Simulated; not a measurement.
No XLVIII, 55 electrons, occupied as [Kr] 4d10 4f9. Calculated with a radial shooting solver on a logarithmic mesh with Libxc functionals: Dirac Kohn-Sham, LB94 model potential, spin-unpolarised, spherical densities, finite nucleus; open shells fill j = l - 1/2 first; Fermi nuclear charge, rms radius 5.9 fm (estimated from 0.836 A^(1/3) + 0.57 fm).

Unscreened Slater integrals over Kohn-Sham orbitals (hartree). Large and small components are both included. Empty in this configuration: 5s1/2.

F0(4f7/2,4f7/2): 3.3230
F2(4f7/2,4f7/2): 1.7714
F4(4f7/2,4f7/2): 1.1588
F6(4f7/2,4f7/2): 0.84875
F0(4f7/2,4f5/2): 3.3489
F2(4f7/2,4f5/2): 1.7809
F4(4f7/2,4f5/2): 1.1639
G2(4f7/2,4f5/2): 1.7557
G4(4f7/2,4f5/2): 1.1482
G6(4f7/2,4f5/2): 0.84091
F0(4f7/2,4d5/2): 3.1532
F2(4f7/2,4d5/2): 1.5647
F4(4f7/2,4d5/2): 1.0135
G1(4f7/2,4d5/2): 1.5874
G3(4f7/2,4d5/2): 1.0982
G5(4f7/2,4d5/2): 0.80763
F0(4f7/2,4d3/2): 3.2109
F2(4f7/2,4d3/2): 1.6040
G3(4f7/2,4d3/2): 1.1402
G5(4f7/2,4d3/2): 0.83487
F0(4f7/2,5s1/2): 2.2438
G3(4f7/2,5s1/2): 0.25305
F0(4f5/2,4f5/2): 3.3757
F2(4f5/2,4f5/2): 1.7914
F4(4f5/2,4f5/2): 1.1700
F0(4f5/2,4d5/2): 3.1747
F2(4f5/2,4d5/2): 1.5635
F4(4f5/2,4d5/2): 1.0088
G1(4f5/2,4d5/2): 1.5631
G3(4f5/2,4d5/2): 1.0821
G5(4f5/2,4d5/2): 0.79588
F0(4f5/2,4d3/2): 3.2339
F2(4f5/2,4d3/2): 1.6045
G1(4f5/2,4d3/2): 1.6656
G3(4f5/2,4d3/2): 1.1417
F0(4f5/2,5s1/2): 2.2517
G3(4f5/2,5s1/2): 0.24781
F0(4d5/2,4d5/2): 3.0601
F2(4d5/2,4d5/2): 1.5561
F4(4d5/2,4d5/2): 1.0568
F0(4d5/2,4d3/2): 3.1100
F2(4d5/2,4d3/2): 1.5744
G2(4d5/2,4d3/2): 1.5575
G4(4d5/2,4d3/2): 1.0583
F0(4d5/2,5s1/2): 2.2103
G2(4d5/2,5s1/2): 0.28669
F0(4d3/2,4d3/2): 3.1637
F2(4d3/2,4d3/2): 1.5990
F0(4d3/2,5s1/2): 2.2276
G2(4d3/2,5s1/2): 0.26888
F0(5s1/2,5s1/2): 1.8807

Cost: the calculation behind this took 0.13 s on one thread (processor not recorded).
